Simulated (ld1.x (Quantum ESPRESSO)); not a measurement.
Ac, TM: configuration errors across variants

actinium, norm-conserving Troullier–Martins (Kleinman–Bylander form), made with ld1.x (Quantum ESPRESSO) 7.5 (PBE, scalar-relativistic). Core [Rn], reference 6d2 7s1 7p0. Waves: 7s (bound): rc 2.80 bohr; 7p (bound, empty): rc 4.10 bohr; 6d (bound): rc 4.15 bohr; 5f channel at 0.2 Ry: rc 3.40 bohr. Local part: all-electron potential smoothed inside 4.10 bohr (lloc = -2). Core correction: a·sin(br)/r model core inside 2.80 bohr.

All-electron excitation energies from the reference (eV): (1) 6d1 7s2 7p0 -1.745; (2) 6d1 7s1 7p0 4.514; (3) 6d1 7s0 7p0 15.764; (4) 6d1 7s0 7p2 4.078; (5) 6d0 7s2 7p1 -0.323; (6) 6d1.5 7s1.5 7p0 -0.886; (7) 6d1 7s1 7p1 1.095.

1 further variants failed, have other tests or too few solved ones, and are left out.

A true bound ghost makes a file unfit for plane-wave use even where its test errors are small: the radial tests pick states by their node count and pass the ghost by.

Errors AE − PS in meV (a dash: test not solved or not reliable):

```tsv
change	(1)	(2)	(3)	(4)	(5)	(6)	(7)	bound ghosts
base	-3.9	-16	-137	-77	-51	-0.3	-28	none
all radii but the core radius scaled by about 0.88 (s 2.46, p 3.58, d 3.64, f 2.98 bohr); local potential all-electron potential smoothed inside 3.58 bohr (lloc = -2)	+3.1	-4.7	-136	+3.1	+1.3	+1.5	-8.4	s
all radii but the core radius scaled by about 0.97 (s 2.70, p 3.96, d 4.02, f 3.28 bohr); local potential all-electron potential smoothed inside 3.96 bohr (lloc = -2)	-2.6	-13	-140	-67	-37	0.0	-24	s
all radii but the core radius scaled by about 1.08 (s 3.02, p 4.42, d 4.48, f 3.66 bohr); local potential all-electron potential smoothed inside 4.42 bohr (lloc = -2)	-7.0	-24	-134	-99	-86	-0.9	-38	none
all radii but the core radius scaled by about 1.25 (s 3.50, p 5.12, d 5.18, f 4.24 bohr); local potential all-electron potential smoothed inside 5.12 bohr (lloc = -2)	-9.4	-35	-128	-102	-105	-1.4	-40	none
all radii but the core radius scaled by about 1.35 (s 3.78, p 5.54, d 5.62, f 4.60 bohr); local potential all-electron potential smoothed inside 5.54 bohr (lloc = -2)	-1.9	-29	-111	-74	-51	+0.4	-25	s
```

Give the same row for: all radii but the core radius scaled by about 1.15 (s 3.22, p 4.70, d 4.76, f 3.90 bohr); local potential all-electron potential smoothed inside 4.70 bohr (lloc = -2).

-8.8, -29, -132, -105, -101, -1.3, -41; bound ghosts: none.

Time and hardware: 7 timed runs behind this took 2.2 to 2.3 s of wall time each (median 2.3 s), on one thread (processor not recorded).
